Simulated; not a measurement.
Cl2F4Ga2, singlet, geometry from GFN2-xTB (such geometries of metal compounds can be far from the true shape). Base run: PBE/6-31G.

The input:
Input:
```yaml
crystal:
  periodic: [false, false, false]
  atoms:
    - {symbol: Ga, position_ang: [1.48853593, -0.00140692, -0.00941002]}
    - {symbol: Ga, position_ang: [-1.48853593, 0.00140692, 0.00941002]}
    - {symbol: Cl, position_ang: [0.00163966, 1.67292292, 0.00924832]}
    - {symbol: F, position_ang: [2.46114585, -0.02111287, 1.43230365]}
    - {symbol: F, position_ang: [2.44287632, 0.01647775, -1.46330522]}
    - {symbol: Cl, position_ang: [-0.00163966, -1.67292292, -0.00924832]}
    - {symbol: F, position_ang: [-2.44285519, 0.00508666, 1.46342443]}
    - {symbol: F, position_ang: [-2.46116699, -0.00045154, -1.43242286]}
basis:
  gaussian:
    orbitals: 6-31G
hamiltonian:
  xc: pbe
```

Each row names what was changed in the base input (with any setting that the change needs).

```csv
change,ΔE vs base (eV)
base,0.00
occupation = up:A:18 B1:18 B2:16 B3:14 down:A:18 B1:18 B2:16 B3:14,14.19
occupation = up:A:18 B1:17 B2:17 B3:14 down:A:18 B1:17 B2:17 B3:14,18.25
symmetry_tolerance_ang = 0.01,0.00
occupation = up:A:19 B1:17 B2:15 B3:15 down:A:19 B1:17 B2:15 B3:15,12.99
occupation = up:A:18 B1:17 B2:16 B3:15 down:A:18 B1:17 B2:16 B3:15,0.00
occupation = up:A:18 B1:17 B2:15 B3:16 down:A:18 B1:17 B2:15 B3:16,20.09
```
